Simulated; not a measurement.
The numbers below are computed, except where a source is named.
Polarisability of the radium ion Ra8+, [Hg], at imaginary frequency. Code: a radial shooting solver on a logarithmic mesh with Libxc functionals. Model: scalar-relativistic Kohn-Sham, LDA (Slater exchange, Perdew-Wang correlation), spin-unpolarised, spherical densities, finite nucleus; Fermi nuclear charge, rms radius 5.7211 fm. Response by self-consistent Sternheimer equations with the Hartree and adiabatic LDA kernel, the relativistic mass of each level held fixed and spin-orbit coupling left out.

w (hartree),alpha1(iw) (bohr^3),alpha2(iw) (bohr^5)
0.00266,3.126,4.141
0.0143,3.126,4.141
0.0360,3.123,4.140
0.0697,3.116,4.137
0.118,3.097,4.128
0.186,3.056,4.109
0.280,2.973,4.069
0.413,2.819,3.989
0.605,2.561,3.830
0.892,2.184,3.530
1.35,1.722,3.007
2.12,1.236,2.233
3.59,0.7537,1.351
6.94,0.3309,0.5923
17.5,0.08604,0.1337

Static values: alpha1 = 3.126 bohr^3 (0.4632 angstrom^3; uncoupled 5.506), alpha2 = 4.141 bohr^5, alpha3 = 14.07 bohr^7. C6 = 12.24, C8 = 96.59, triple-dipole C9 = 25.53 atomic units. One-pole (London) frequency 4 C6 / (3 alpha1^2) = 1.669 hartree, against 4.470 for minus the highest occupied eigenvalue.

Run time: the calculation behind this took 1.4 s (wall time) on one thread (processor not recorded).
